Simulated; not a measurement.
Molecule: LaO2, charge 0, multiplicity 2. The spin state was set by rule; other spins were not relaxed. SMILES: [O]=[La]=[O]

Atoms: La1, O2, O3. Bonds: La1-O2, La1-O3.

Optimised bond lengths (Å) and angles (degrees) at several levels: PBE0/def2-TZVP with the program; wB97X-V/def2-TZVP with the program; MP2/def2-TZVP with the program. The two DFT runs kept the C2v symmetry of the starting structure, with equal La-O bonds. The MP2 run (unrestricted, six core orbitals frozen) rests on a symmetry-broken Hartree-Fock reference and ended with unequal bonds: La1-O2 is the long one and La1-O3, not listed, is much shorter, so its column is not like for like with the DFT ones.

```csv
coordinate,PBE0/def2-TZVP,wB97X-V/def2-TZVP,MP2/def2-TZVP
La1-O2,2.017,[?],2.299
O2-La1-O3,127.1,[?],110.5
```

Task: Complete the blanks.

Result: 
- La1-O2, wB97X-V/def2-TZVP: 2.012
- O2-La1-O3, wB97X-V/def2-TZVP: 131.9
